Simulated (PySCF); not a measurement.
## Steps of a relaxation of [Tl(NC)2]−

[Tl(NC)2]− (singlet). PySCF 2.14.0, RKS r2SCAN, Tl def2-SVP with ECP60, N def2-SVP, C def2-SVP; non-relativistic Hamiltonian with scalar-relativistic core potentials where named; density fitting; no spin-orbit coupling. Origin of the start: template. Columns: position (Å) and force (eV/Å). Energies are counted from the last step; some of the 13 steps are shown. Forces carry noise of the integration grid, about 0.01 to 0.03 eV/Å.

Run from Python with OMP_NUM_THREADS=2. Where DIIS fails, smearing, a level shift and second-order steps follow.
It took 30 s on 2 threads of Arm Neoverse V1 (shared host), from the converged density of the start.

```xyz
5
step 0  E = 0.334 eV
Tl    0.0000    0.0000   -0.2480     0.00    0.00   -0.95
N     2.2410    0.0000    0.7549    -0.14    0.00    0.40
C     3.3181    0.0000    1.2369     0.32    0.00    0.08
N    -2.2410    0.0000    0.7549     0.14    0.00    0.40
C    -3.3181    0.0000    1.2369    -0.32    0.00    0.08
```

```xyz
5
step 4  E = 0.040 eV
Tl    0.0000    0.0000   -0.7068     0.00    0.00    0.31
N     1.9172    0.0000    0.8657     0.31    0.00    0.14
C     3.0000    0.0000    1.3555    -0.59    0.00   -0.30
N    -1.9172    0.0000    0.8657    -0.31    0.00    0.14
C    -3.0000    0.0000    1.3555     0.59    0.00   -0.30
```

```xyz
5
step 8  E = 0.001 eV
Tl    0.0000    0.0000   -0.7088     0.00    0.00   -0.01
N     1.7895    0.0000    0.8966     0.03    0.00    0.03
C     2.8918    0.0000    1.3256    -0.03    0.00   -0.02
N    -1.7895    0.0000    0.8966    -0.03    0.00    0.03
C    -2.8918    0.0000    1.3256     0.03    0.00   -0.02
```

Problem. Where does the relaxation end?

Solution. It converges at step 12 in C2v:
```xyz
5
step 12  E = 0
Tl    0.0000    0.0000   -0.6784
N     1.7978    0.0000    0.9209
C     2.9229    0.0000    1.2862
N    -1.7978    0.0000    0.9209
C    -2.9229    0.0000    1.2862
```

Problem. How did the contacts change?

Solution. 
| contact | start (Å) | end (Å) |
| --- | --- | --- |
| Tl1–N2 (NC) | 2.455 | 2.406 |
| Tl1–N4 (NC) | 2.455 | 2.406 |


No frequency check is given that shows the relaxed geometry to be a minimum.
